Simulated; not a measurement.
All-electron atom: Ge3+ in [Ar] 3d10 4s1.

Method: Dirac Kohn-Sham, BLYP, spin-unpolarised, spherical densities, finite nucleus; Fermi nuclear charge, rms radius 4.0742 fm; computed with a radial shooting solver on a logarithmic mesh with Libxc functionals.

Energy parts (hartree):
total: -2097.19895
kinetic: 2141.76377
electron-nucleus: -5024.69448
Hartree: 864.88157
exchange-correlation: -79.14981

Orbitals (lengths in bohr, moments of r in powers of bohr; <r^-3> diverges for s and p1/2; r(90%) holds 90 % of the orbital's charge):
orbital  occ.  eigenvalue (hartree)      <r>  r(90%)  <r^-3>       <r^4>  small-component weight
1s1/2       2             -404.0692  0.04700  0.0840       -  0.00002274                1.34e-02
2s1/2       2             -51.65261   0.2098   0.325       -    0.004690                2.59e-03
2p1/2       2             -46.09508   0.1812   0.297       -    0.003291                2.59e-03
2p3/2       4             -44.92246   0.1848   0.302   959.5    0.003514                2.53e-03
3s1/2       2              -7.42914   0.6240   0.934       -      0.3258                5.95e-04
3p1/2       2              -5.59650   0.6392   0.983       -      0.4016                5.45e-04
3p3/2       4              -5.43882   0.6499   1.000   130.0      0.4289                5.31e-04
3d3/2       4              -2.32875   0.7226    1.22   14.65       1.029                4.05e-04
3d5/2       6              -2.30694   0.7274    1.23   14.23       1.057                4.01e-04
4s1/2       1              -1.49515    1.850    2.71       -       22.87                9.00e-05

The highest occupied level is 4s1/2 at -40.685 eV. The electron density at the nucleus is 3.172e+04 e/bohr^3. The density falls to 0.001 e/bohr^3 at r = 3.05 bohr. For comparison, the ionisation energy in NIST's Atomic Spectra Database is 45.716 eV (measured). In exact Kohn-Sham theory the highest level is minus the ionisation energy, but local and semilocal functionals leave it too shallow, through self-interaction and a potential that decays too fast; potentials with the right tail come closer.

Beside tabulated values, note that spin-unpolarised runs miss the spin-polarisation part of the exchange energy of open shells.

The calculation behind this took 0.09 s of wall time on one thread (processor not recorded).
